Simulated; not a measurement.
Gas-phase electronic energies from the program, PBE0-D4/def2-TZVP geometries. CCSD(T)/CBS adds triple-zeta CCSD(T) − MP2 to the extrapolated MP2 energy (def2 sets, frozen cores). DFT in def2-TZVPP. Each species was taken in one conformer, which may not be the lowest.

`CC(C)(C)N[Si](F)(F)F` + `O[SiH](O)O` → `O[SiH](O)O[Si](F)(F)F` + tert-butylamine  (ligand exchange at the Si–N bond)

`CC(C)(C)N[Si](F)(F)F`:

```xyz
19

C     0.257    1.706   -0.429
C     0.411    0.266    0.056
C     1.560    0.168    1.053
C     0.679   -0.652   -1.130
N    -0.823   -0.161    0.724
Si   -2.048   -1.155    0.174
F    -2.686   -0.716   -1.204
F    -1.615   -2.656   -0.056
F    -3.191   -1.146    1.260
H     0.043    2.374    0.410
H    -0.566    1.783   -1.143
H     1.172    2.056   -0.914
H     1.374    0.806    1.922
H     2.498    0.492    0.597
H     1.677   -0.859    1.402
H    -0.130   -0.602   -1.865
H     0.796   -1.689   -0.807
H     1.597   -0.347   -1.635
H    -1.004    0.332    1.586
```

`O[SiH](O)O`:

Z-matrix (Å, degrees):
```
Si
O 1 1.641
O 1 1.633 2 105.0
O 1 1.630 2 114.4 3 -119.5
H 1 1.476 2 110.6 3 122.9
H 2 0.958 1 117.9 3 -173.6
H 3 0.958 1 116.6 2 25.4
H 4 0.959 1 117.6 2 72.3
```

`O[SiH](O)O[Si](F)(F)F`:

Cartesian coordinates in Å:
```
O 2.085 -0.993 -0.594
Si 0.750 -0.895 0.328
O 0.894 0.137 1.585
O -0.506 -0.290 -0.527
Si -1.624 0.837 -0.644
F -2.526 0.550 -1.894
F -2.550 0.879 0.622
F -0.984 2.260 -0.829
H 2.423 -0.201 -1.017
H 0.453 -2.274 0.738
H 1.585 -0.011 2.231
```

`CC(C)(C)N`:

Z-matrix (Å, degrees):
```
C
C 1 1.523
H 1 1.092 2 111.0
H 1 1.092 2 110.3 3 -120.7
H 1 1.094 2 110.8 3 119.7
C 2 1.523 1 110.0 3 61.6
C 2 1.530 1 109.8 3 -59.2
N 2 1.464 1 107.4 3 178.2
H 6 1.092 2 110.3 1 59.1
H 6 1.094 2 110.8 1 178.8
H 6 1.092 2 111.0 1 -61.6
H 7 1.094 2 110.6 1 -179.3
H 7 1.094 2 111.7 1 60.5
H 7 1.094 2 110.6 1 -59.7
H 8 1.014 2 110.0 1 179.4
H 8 1.014 2 110.0 1 62.3
```

```tsv
level	ΔE (kJ/mol)
CAM-B3LYP-D4	-55.3
B2PLYP	-59.6
PBE0	-53.9
HF/def2-SVP	-62.5
CCSD/def2-SVP	-53.2
SCS-MP2/def2-TZVPP	-59.6
CCSD(T)/def2-TZVPP	-57.4
MP2/CBS(def2)	-55.5
```

(1) What does CCSD(T)/CBS give? (Best estimate.)

Largest T1 diagnostic among the species: 0.012.

Results:

(1) Computed: -57.1 kJ/mol. The listed levels differ from it by 1.8, -2.5, 3.2, -5.4, 3.9, -2.5, -0.3, 1.6 kJ/mol.

Leaving LDA and LC-ωPBE aside and taking each functional with its dispersion term where it has one, the values, not all of them listed here, spread over 14.0 kJ/mol, from BHLYP-D4 to revPBE-D4. LDA lies +9.3 kJ/mol from PBE without D4. From PBE to PBE0 (25 % exact exchange), in def2-TZVPP and without D4, ΔE moves by −3.3 kJ/mol. At CCSD(T), def2-SVP lies +5.5 kJ/mol from the extrapolated value and def2-TZVPP −0.3 kJ/mol.

CCSD(T)/CBS has its own doubt, a few kJ/mol and more with outer-core shells, so smaller differences from it don't rank the levels.

Wall times of runs on species here (8 to 19 atoms): revPBE-D4/def2-TZVPP single point (4 runs), 1.9 to 38 s each on 2 to 5 threads, plus one NVIDIA H100 GPU for 2 of the runs; PBE0-D4/def2-TZVPP single point (4 runs), 2.9 to 15 s each on 2 to 5 threads, plus one NVIDIA H100 GPU for 2 of the runs; CAM-B3LYP-D4/def2-TZVPP single point (4 runs), 2.5 to 14 s each on 2 to 5 threads, plus one NVIDIA H100 GPU for 2 of the runs; B3LYP-D4/def2-TZVPP single point (4 runs), 3.7 to 13 s each on 2 to 5 threads, plus one NVIDIA H100 GPU for 2 of the runs; PBE0-D4/def2-TZVP relaxation (4 runs), 15 to 71 s each on 2 to 5 threads, plus one NVIDIA H100 GPU for 2 of the runs; PBE0-D4/def2-TZVP vibrational analysis (3 runs), 90 s to 5.1 min each on 2 to 4 threads, plus one NVIDIA H100 GPU for one of the runs. The processor was AMD EPYC 7R13 (where recorded). Some hosts and some GPUs were shared, and the program was a development build.
